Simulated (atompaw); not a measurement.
# Po (Z = 84): PAW (atompaw) pseudisation with LDA (PW92), scalar-relativistic reference atom.

* Element: Po
* Generator: atompaw 4.2.0.5
* Type: PAW
* Functional: LDA (PW92)
* Relativity: scalar-relativistic
* Frozen core: [Xe] 4f14 5d10
* Valence charge: 6
* Reference configuration: 6s1.5 6p4.5
* Partial waves: 6s (bound): rc 2.10 bohr; 6s channel at 0.5 Ry: rc 2.10 bohr; 6p (bound): rc 2.10 bohr; 6p channel at 1.6 Ry: rc 2.10 bohr; 6d channel at 0.4 Ry: rc 2.10 bohr
* Local potential: troulliermartins scheme with l = 3 at -0.5 Ry, radius 1.80 bohr
* Core correction: smooth core density matched at 2.05 bohr
* Augmentation charge: besselshape compensation charge, radius 1.95 bohr; PAW radius 2.10 bohr; waves and projectors: custom polynom2 7 10 vanderbiltortho

All-electron outer shells of the reference configuration (LDA (PW92), scalar-relativistic, ld1.x):

```
shell  level (eV)  outermost node (bohr)  outermost maximum (bohr)
   5p     -107.12                   0.47                      0.83
   5d      -34.13                   0.50                      0.99
   6s      -17.70                   0.96                      1.77
   6p       -6.13                   1.10                      2.27
```

Question: Does this generation succeed?

Answer: No. atompaw 4.2.0.5 stopped with "atompaw: The overlap operator has at least one negative eigenvalue!": the overlap operator built from these waves and projectors is not positive definite.

The atompaw run behind this lasted 6.4 s of wall time on one thread (processor not recorded).
